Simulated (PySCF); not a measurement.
A series of related molecules.

All values: PBE0/pcSseg-1 (PySCF) at GFN2-xTB geometries, gas phase, one conformer each.

**Question.** Rank by LUMO energy, lowest first.
A. `O=C(C[SiH3])C(=O)[SiH2][SiH2]P`
B. `C([SiH2][SiH2]P)(=O)C(=O)C#C`
C. `CC(=O)C(=O)[SiH2][SiH2]P`
D. `C=C(C)C(=O)C(=O)[SiH2][SiH2]P`
E. `C=CC(=O)C(=O)[SiH2][SiH2]P`

**Answer.** B (-3.37 eV), E (-3.22 eV), D (-3.02 eV), A (-2.89 eV), C (-2.73 eV).

**Question.** Rank by dipole moment, highest first.
A. `[O:1]=[C:2]([SiH2:3][SiH2:4][PH2:5])[C:6](=[O:7])[CH:8]1[CH2:9][CH2:10]1` with O1–C2–Si3–Si4 -100°, C2–Si3–Si4–P5 167°, Si3–Si4–P5–H 73° and 166°, O1–C2–C6–O7 153°, C2–C6–C8–C9 153°
B. `[CH3:1][C:2]#[C:3][C:4](=[O:5])[C:6](=[O:7])[SiH2:8][SiH2:9][PH2:10]` with C3–C4–C6–O7 53°, C4–C6–Si8–Si9 -73°, C6–Si8–Si9–P10 25°, Si8–Si9–P10–H 93° and -174°
C. `[CH3:1][C:2](=[O:3])[C:4](=[O:5])[SiH2:6][SiH2:7][PH2:8]` with C1–C2–C4–O5 47°, C2–C4–Si6–Si7 -59°, C4–Si6–Si7–P8 -33°, Si6–Si7–P8–H -61° and 32°
D. `[O:1]=[C:2]([CH2:3][SiH3:4])[C:5](=[O:6])[SiH2:7][SiH2:8][PH2:9]` with O1–C2–C3–Si4 94°, O1–C2–C5–O6 159°, C2–C5–Si7–Si8 72°, C5–Si7–Si8–P9 166°, Si7–Si8–P9–H 165° and 72°
E. `[O:1]=[CH:2][C:3](=[O:4])[SiH2:5][SiH2:6][PH2:7]` with O1–C2–C3–O4 -133°, C2–C3–Si5–Si6 -57°, C3–Si5–Si6–P7 -148°, Si5–Si6–P7–H 45° and -48°

**Answer.** B (3.66 D), A (3.12 D), D (2.73 D), C (2.56 D), E (2.29 D).

**Question.** Rank by the lowest IAO charge on any atom, lowest value first.
A. `C(#C)C(C([SiH2][SiH2]P)=O)=O`
B. `[SiH2]([SiH2]C(C(C=C)=O)=O)P`
C. `O=CC(=O)[SiH2][SiH2]P`
D. `O=C([SiH2][SiH2]P)C(=O)C1CC1`
E. `O=C(C[SiH3])C([SiH2][SiH2]P)=O`
F. `CC(=O)C(=O)[SiH2][SiH2]P`

**Answer.** E (-0.577 e), F (-0.476 e), D (-0.415 e), B (-0.398 e), A (-0.374 e), C (-0.358 e).

All values together:

```csv
SMILES,change,formula,μ (D),HOMO (eV),LUMO (eV),lowest IAO charge (e),highest IAO charge (e),lowest Hirshfeld charge (e),highest Hirshfeld charge (e)
O=CC(=O)[SiH2][SiH2]P,parent,C2H7O2PSi2,2.29,-6.78,-3.09,-0.358 (O),+0.374 (Si),-0.199 (O),+0.226 (Si)
C#CC(=O)C(=O)[SiH2][SiH2]P,H on C replaced by ethynyl,C4H7O2PSi2,3.09,-7.02,-3.37,-0.374 (O),+0.378 (Si),-0.195 (O),+0.219 (Si)
O=C([SiH2][SiH2]P)C(=O)C1CC1,H on C replaced by cPr,C5H11O2PSi2,3.12,-6.90,-2.79,-0.415 (O),+0.395 (Si),-0.193 (O),+0.217 (Si)
C=CC(=O)C(=O)[SiH2][SiH2]P,H on C replaced by vinyl,C4H9O2PSi2,2.88,-6.80,-3.22,-0.398 (O),+0.383 (Si),-0.195 (O),+0.212 (Si)
CC#CC(=O)C(=O)[SiH2][SiH2]P,H on C replaced by propynyl,C5H9O2PSi2,3.66,-6.90,-2.92,-0.442 (C),+0.381 (Si),-0.200 (O),+0.218 (Si)
C=C(C)C(=O)C(=O)[SiH2][SiH2]P,H on C replaced by isopropenyl,C5H11O2PSi2,3.60,-6.72,-3.02,-0.435 (C),+0.381 (Si),-0.195 (O),+0.225 (Si)
O=C(C[SiH3])C(=O)[SiH2][SiH2]P,H on C replaced by CH2SiH3,C3H11O2PSi3,2.73,-6.97,-2.89,-0.577 (C),+0.627 (Si),-0.189 (O),+0.343 (Si)
CC(=O)C(=O)[SiH2][SiH2]P,H on C replaced by CH3,C3H9O2PSi2,2.56,-6.99,-2.73,-0.476 (C),+0.374 (Si),-0.198 (O),+0.218 (Si)
```

Conformers: `[O:1]=[CH:2][C:3](=[O:4])[SiH2:5][SiH2:6][PH2:7]` with O1–C2–C3–O4 -133°, C2–C3–Si5–Si6 -57°, C3–Si5–Si6–P7 -148°, Si5–Si6–P7–H 45° and -48°; `[CH:1]#[C:2][C:3](=[O:4])[C:5](=[O:6])[SiH2:7][SiH2:8][PH2:9]` with C2–C3–C5–O6 48°, C3–C5–Si7–Si8 -67°, C5–Si7–Si8–P9 108°, Si7–Si8–P9–H -49° and 44°; `[O:1]=[C:2]([SiH2:3][SiH2:4][PH2:5])[C:6](=[O:7])[CH:8]1[CH2:9][CH2:10]1` with O1–C2–Si3–Si4 -100°, C2–Si3–Si4–P5 167°, Si3–Si4–P5–H 73° and 166°, O1–C2–C6–O7 153°, C2–C6–C8–C9 153°; `[CH2:1]=[CH:2][C:3](=[O:4])[C:5](=[O:6])[SiH2:7][SiH2:8][PH2:9]` with C1–C2–C3–O4 3°, C2–C3–C5–O6 31°, C3–C5–Si7–Si8 -75°, C5–Si7–Si8–P9 -176°, Si7–Si8–P9–H 45° and -48°; `[CH3:1][C:2]#[C:3][C:4](=[O:5])[C:6](=[O:7])[SiH2:8][SiH2:9][PH2:10]` with C3–C4–C6–O7 53°, C4–C6–Si8–Si9 -73°, C6–Si8–Si9–P10 25°, Si8–Si9–P10–H 93° and -174°; `[CH2:1]=[C:2]([CH3:3])[C:4](=[O:5])[C:6](=[O:7])[SiH2:8][SiH2:9][PH2:10]` with C1–C2–C4–O5 -14°, C2–C4–C6–O7 -63°, C4–C6–Si8–Si9 55°, C6–Si8–Si9–P10 156°, Si8–Si9–P10–H -167° and -74°; `[O:1]=[C:2]([CH2:3][SiH3:4])[C:5](=[O:6])[SiH2:7][SiH2:8][PH2:9]` with O1–C2–C3–Si4 94°, O1–C2–C5–O6 159°, C2–C5–Si7–Si8 72°, C5–Si7–Si8–P9 166°, Si7–Si8–P9–H 165° and 72°; `[CH3:1][C:2](=[O:3])[C:4](=[O:5])[SiH2:6][SiH2:7][PH2:8]` with C1–C2–C4–O5 47°, C2–C4–Si6–Si7 -59°, C4–Si6–Si7–P8 -33°, Si6–Si7–P8–H -61° and 32°.

**Question.** Give the shifts from the parent, `O=CC(=O)[SiH2][SiH2]P`.

**Answer.** 
```csv
SMILES,change in μ (D),change in HOMO (eV),change in LUMO (eV)
C#CC(=O)C(=O)[SiH2][SiH2]P,+0.80,-0.24,-0.28
O=C([SiH2][SiH2]P)C(=O)C1CC1,+0.83,-0.12,+0.30
C=CC(=O)C(=O)[SiH2][SiH2]P,+0.59,-0.02,-0.13
CC#CC(=O)C(=O)[SiH2][SiH2]P,+1.37,-0.12,+0.17
C=C(C)C(=O)C(=O)[SiH2][SiH2]P,+1.31,+0.06,+0.07
O=C(C[SiH3])C(=O)[SiH2][SiH2]P,+0.44,-0.19,+0.20
CC(=O)C(=O)[SiH2][SiH2]P,+0.27,-0.21,+0.36
```

Timing: 8 timed runs behind this (PBE0/pcSseg-1 NMR shielding; inputs of 14 to 21 atoms) took 36 to 89 s of wall time each (median 70 s), on one thread of Arm Neoverse V1. The hosts were shared with other jobs.
